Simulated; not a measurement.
Total energies of 1-ethyl-3-methylimidazolium bromide (C₆H₁₁BrN₂) from the program at PBE-D4/def2-TZVP, gas phase (1 Eh = 27.2114 eV = 2625.5 kJ/mol). The reference geometry is relaxed at r2SCAN-D4/def2-SVP.

Cartesian coordinates in Å:
```
C -1.004 -2.292 -1.110
C -0.210 -1.135 -1.697
N -0.171 0.020 -0.800
C -1.268 0.759 -0.386
C -0.833 1.616 0.581
N 0.525 1.397 0.748
C 1.347 1.881 1.839
C 0.885 0.347 -0.025
H -0.958 -3.154 -1.793
H -2.063 -2.021 -0.974
H -0.576 -2.572 -0.134
H 0.836 -1.431 -1.866
H -0.621 -0.798 -2.664
H -2.252 0.624 -0.826
H -1.364 2.369 1.156
H 0.808 2.678 2.366
H 2.297 2.279 1.456
H 1.542 1.023 2.510
H 1.906 0.030 -0.206
Br 1.174 -1.621 1.824
```

```
                 state                       geometry  energy (Eh)
      charge 0 singlet                      reference  -2918.23631
      charge 1 doublet                      reference  -2917.96663
     charge -1 doublet                      reference  -2918.19991
     charge -1 doublet  relaxed at r2SCAN-D4/def2-SVP  -2918.23732
 free C atom (triplet)                              –    -37.79597
 free N atom (quartet)                              –    -54.53214
 free H atom (doublet)                              –     -0.49962
free Br atom (doublet)                              –  -2573.72072
```

Question: Work out the vertical ionisation energy to the doublet.

Answer: E(charge 1 doublet) − E(charge 0 singlet) = -2917.96663 − (-2918.23631) = 0.26968 Eh = 7.34 eV. For comparison, −ε of the highest occupied level is 4.49 eV at this level, 2.85 eV less.

Question: Work out the vertical electron affinity, to the doublet.

Answer: E(charge 0 singlet) − E(charge -1 doublet) = -2918.23631 − (-2918.19991) = -0.03640 Eh = -0.99 eV; negative, so the extra electron isn't bound. The basis lacks diffuse functions, which makes affinities too small.

Question: Give the fundamental gap IE − EA, the Mulliken electronegativity (IE + EA)/2 and the hardness (IE − EA)/2.

Answer: From the values in Eh: IE − EA = 0.26968 − (-0.03640) = 0.30608 Eh = 8.33 eV; (IE + EA)/2 = 3.17 eV; (IE − EA)/2 = 4.16 eV. The HOMO–LUMO gap of the same run is 3.15 eV, 5.18 eV smaller than the fundamental gap.

Question: How much does the charge -1 doublet relax, and what is the adiabatic electron affinity?

Answer: Relaxation: -2918.19991 − (-2918.23732) = 0.03741 Eh = 1.02 eV. Adiabatic electron affinity: 0.00101 Eh = 0.03 eV, without zero-point energy. 

Question: What is the binding energy per atom against free atoms?

Answer: Atoms: 6 × (-37.79597) + 2 × (-54.53214) + 11 × (-0.49962) + 1 × (-2573.72072) = -2915.05664 Eh. Binding: -2915.05664 − (-2918.23631) = 3.17967 Eh = 86.52 eV, or 4.33 eV for each of 20 atoms (no zero-point energy, no counterpoise term).

At PBE-D4/def2-TZVP the highest occupied level of the charge -1 doublet lies above zero (up to 3.23 eV). By energy differences it is unbound by 0.99 eV (vertical, to the charge 0 singlet, at PBE-D4/def2-TZVP) and held by the finite basis. At PBE-D4/def2-TZVP the highest occupied level of the relaxed charge -1 doublet lies above zero (up to 1.54 eV). Energy differences put its binding near zero (0.03 eV; each at its own geometry, to the charge 0 singlet, at PBE-D4/def2-TZVP), which leaves it undecided.

Run times: 4 timed runs behind this (PBE-D4/def2-TZVP single point; inputs of 20 atoms) took 7.5 to 18 s of wall time each, on 4 threads of Arm Neoverse V2. Launch command: `dft run in.yaml --threads 4 --pin off --events-out ev --progress --plain --max-ram 6963MiB`. The hosts were shared, so the times are rough. The program was a development build.
